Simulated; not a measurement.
The numbers below are computed, except where a source is named.
Removal energies from the mendelevium ion Md11+, [Hg] 5f7 6p3, by Delta-SCF beside the eigenvalue of the level emptied. Level of theory: scalar-relativistic Kohn-Sham, PBEsol, spin-polarised, spherical densities, finite nucleus; Fermi nuclear charge, rms radius of each element as measured or else 0.836 A^(1/3) + 0.57 fm (a radial shooting solver on a logarithmic mesh with Libxc functionals). Open shells are filled with parallel spins first.

removed from         final configuration  Delta-SCF (eV)  -eigenvalue (eV)
6p                          [Hg] 5f7 6p2          197.07            188.68
5f                          [Hg] 5f6 6p3          203.20            191.41
6s            [Xe] 4f14 5d10 5f7 6s1 6p3          238.67            229.66
5d             [Xe] 4f14 5d9 5f7 6s2 6p3          342.77            329.93

Run times: 5 timed runs behind this took 0.26 to 0.31 s of wall time each (median 0.28 s), on one thread (processor not recorded).
